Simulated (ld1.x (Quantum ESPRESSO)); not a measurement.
## What one change does to a pseudopotential (actinium (Ac), TM)

| Item | Value |
| --- | --- |
| Element | actinium |
| Generator | ld1.x (Quantum ESPRESSO) 7.5 |
| Type | norm-conserving Troullier–Martins (Kleinman–Bylander form) |
| Functional | PBEsol |
| Relativity | scalar-relativistic |
| Frozen core | [Rn] |
| Valence charge | 3 |
| Reference configuration | 6d1 7s2 7p0 |
| Partial waves | 7p (bound, empty): rc 3.75 bohr; 6d (bound): rc 2.95 bohr; 5f channel at -0.1 Ry: rc 4.00 bohr; 7s (bound): rc 2.80 bohr |
| Local potential | the s channel |
| Core correction | Bessel-smoothed model core inside 1.45 bohr |

Change: core [Xe] 4f14 5d10 6s2, valence charge 9; reference 5f0 6p6 6d1 7s1.5 7p0; waves now 6p (bound): rc 2.40 bohr; 6d (bound): rc 4.20 bohr; 5f (bound): rc 1.85 bohr; 7s (bound): rc 2.75 bohr; core correction none.

Cutoffs: the cutoffs (Ry, on a coarse ladder) from which the occupation-weighted sum of valence levels, in a spherical-Bessel basis at the reference potential, stays within 10 and 1 mRy of its value at 400 Ry; they do not see the model core or the augmentation charge, which bear on the density cutoff. Errors are all-electron minus pseudo energies relative to the spin-unpolarised reference configuration.

**Question.** What does the change do?

**Answer.** The potential gets harder (8 Ry and 30 Ry → 21 Ry and 40 Ry); the bound ghosts move from p to s; the number of tests that count goes from 7 to 6. The added semicore shells are compact, so their waves need more plane waves. Several settings change at once here, so the effects cannot be laid on one of them.

| quantity | base | changed |
| --- | --- | --- |
| cutoff, loose | 8 Ry | 21 Ry |
| cutoff, tight | 30 Ry | 40 Ry |
| bound ghosts | p | s (extra level of the local part) |
| tests counted (converged, no solver errors) | 7 of 7 | 6 of 7 |

Changed file: The cutoffs count occupied waves only; the empty 5f level needs 70 Ry at the loose tolerance. Tests not counted: 5f1 6p6 6d0 7s2 7p0 (all-electron atom not converged, printed error +704 eV). ld1.x printed “convergence not achieved” for 3 of the counted tests; their residual had stalled under 1e-8, short of the target of 1e-14. A true bound ghost makes a file unfit for plane-wave use even where its test errors are small: the radial tests pick states by their node count and pass the ghost by. Where a test does run into it, the solver fails or the error is huge.

Of two timed runs behind this, the shorter took 1.9 s of wall time and the longer 8.4 s, on one thread (processor not recorded).
